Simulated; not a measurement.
Reactions of `[CH3][GaH][GeH2][C]#N`.

Isolated molecules relaxed with PBE0-D4/def2-TZVP; ΔE leaves out vibrations. CCSD(T)/CBS is the MP2 limit (def2-TZVPP, def2-QZVPP) plus CCSD(T) − MP2 in def2-TZVPP, frozen cores. This one scheme is used for every species, atoms too. Functionals use def2-TZVPP. B3LYP here is the variant with VWN-RPA as its local correlation; programs differ in this. Open shells (•) are unrestricted, without spin–orbit coupling. Spin–orbit coupling would lower the free atoms: a little for C; clearly for Ga, Ge. For Ga, Ge outer-core shells are correlated without core-valence functions, so the limit isn't a true one: a few kJ/mol of doubt a bond, and 10 to 20 or more in all where bonds break to atoms. Scalar relativity is left out up to krypton. One conformer a species, not always the lowest. Close contacts that the SMILES don't draw, and that count in the energies: S···Ga 2.84 Å in `[CH3][GaH][SiH2]S`.

| reaction | CCSD(T)/CBS(def2) (eV) |
| --- | --- |
| `[CH3][GaH][GeH2][C]#N` + CH₄ → `[CH3][GeH2][C]#N` + `[CH3][GaH2]` | ? |
| `[CH3][GaH][GeH2][C]#N` → 2 C• + Ga• + Ge• + 6 H• + N• | ? |
| `[CH3][GaH][GeH2][C]#N` + `N=C[SiH3]` → `[CH3][GaH]/[N]=C\[SiH3]` + `N#[C][GeH3]` | 0.12 |
| `[CH3][GaH][GeH2][C]#N` + `OC(F)(F)[SiH3]` → `[CH3][GaH][GeH2][F]` + `N#CC(O)(F)[SiH3]` | -0.08 |
| `[CH3][GaH][GeH2][C]#N` + H₂S → `[CH3][GaH][SH]` + `N#[C][GeH3]` | ? |
| `[CH3][GaH][GeH2][C]#N` + H₂ → `N#[C][GeH3]` + `[CH3][GaH2]` | 0.34 |
| `[CH3][GaH][GeH2][C]#N` + `S[SiH2]S` → `N#[C][GeH2][SH]` + `[CH3][GaH][SiH2]S` | 0.55 |
| `[CH3][GaH][GeH2][C]#N` + H₂S → `N#[C][GeH2][SH]` + `[CH3][GaH2]` | 0.12 |
| `[CH3][GaH][GeH2][C]#N` + `N#C[SiH3]` → `[CH3][GaH][SiH3]` + `N#[C][GeH2][C]#N` | 0.67 |
| `[CH3][GaH][GeH2][C]#N` + `CCNC` → `CC[N](C)[GaH][CH3]` + `N#[C][GeH3]` | -0.11 |

**Question.** Fill in the missing values. (Estimate.)

**Answer.** The program gave: `[CH3][GaH][GeH2][C]#N` + CH₄ → `[CH3][GeH2][C]#N` + `[CH3][GaH2]`: +0.65 eV; `[CH3][GaH][GeH2][C]#N` → 2 C• + Ga• + Ge• + 6 H• + N•: +39.14 eV; `[CH3][GaH][GeH2][C]#N` + H₂S → `[CH3][GaH][SH]` + `N#[C][GeH3]`: -0.62 eV.

Largest T1 diagnostic: 0.015, for `[CH3][GaH]/[N]=C\[SiH3]`.

Wall-clock times of runs on species here (2 to 18 atoms): PBE0-D4/def2-TZVPP single point (21 runs), 0.05 to 13 s each on 2 to 4 threads, plus one NVIDIA H100 GPU for 3 of the runs; MP2/def2-QZVPP single point (17 runs), 6 to 48 s each on 2 to 4 threads, plus one NVIDIA H100 GPU for 3 of the runs; CCSD(T)/def2-TZVPP single point (21 runs), 0.1 s to 3.1 min each on 2 to 4 threads, plus one NVIDIA H100 GPU for 3 of the runs; PBE0-D4/def2-TZVP vibrational analysis (15 runs), 0.15 s to 4.5 min each on 2 to 4 threads. They ran on various AMD EPYC, Arm Neoverse and Intel Xeon processors (where recorded). Some hosts and some GPUs were shared, so the times are rough. The program was a development build.
